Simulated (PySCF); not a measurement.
C3H8SSi.
SMILES with atom numbers: `[CH2:1]=[CH:2][CH2:3][SiH2:4][SH:5]` (hydrogens: H6, H7 on C1; H8 on C2; H9, H10 on C3; H11, H12 on Si4; H13 on S5)

Method used: PBE0-D3(BJ)/def2-SVP geometry optimisation, gas phase in PySCF.

(1) Give the optimised bond lengths and angles.

Answers

(1) 
```
            bond  length (Å)
           C1=C2       1.337
           C2–C3       1.491
          C3–Si4       1.896
          Si4–S5       2.145
           C1–H6       1.095
           C1–H7       1.093
           C2–H8       1.098
   C3–H9, C3–H10       1.103
Si4–H11, Si4–H12       1.494
          S5–H13       1.354
```

Bonds in one row agree within 0.01 Å and their mean is given. A selection of angles:
```
      angle  degrees
   C2–C1–H6    121.5
   C2–C1–H7    121.3
   H6–C1–H7    117.2
   C1–C2–C3    125.4
   C1–C2–H8    118.5
   C3–C2–H8    116.1
  C2–C3–Si4    110.8
   C2–C3–H9    111.3
  Si4–C3–H9    107.6
  H9–C3–H10    108.0
  C3–Si4–S5    109.7
 C3–Si4–H11    111.4
 C3–Si4–H12    109.0
 S5–Si4–H11    105.7
 S5–Si4–H12    111.9
H11–Si4–H12    109.1
 Si4–S5–H13     92.9
```

Dihedral angles: C1–C2–C3–Si4 -98° (anticlinal); C2–C3–Si4–S5 62° (synclinal); H13–S5–Si4–C3 -50° (synclinal). The mirror-image conformer, all signs reversed, is as good.

The C–C distances run from 1.337 Å (C1=C2, drawn double) to 1.491 Å (C2–C3, drawn single), a spread of 0.154 Å. Si4 (SiH2 silicon) is distorted tetrahedral (angles from 105.7° to 111.9°). Of the pairs four or more bonds apart, C1···H13 is among the closest relative to their van der Waals radii: 2.81 Å, 97 % of the sum of Bondi's values. S5 (sulfur bonded to Si and H) is bent (angle 92.9°).

Point group: C1 (no symmetry element, even within 0.4 Å). Stationary, but not proved a minimum. The numbers are those of one conformer (C1–C2–C3–Si4 -98°, C2–C3–Si4–S5 62°, C3–Si4–S5–H -50°).

On one thread of an Arm Neoverse N1, shared host, this took 96 s of wall time and 0.52 GiB of memory at its peak. That covers the optimisation of the geometry.
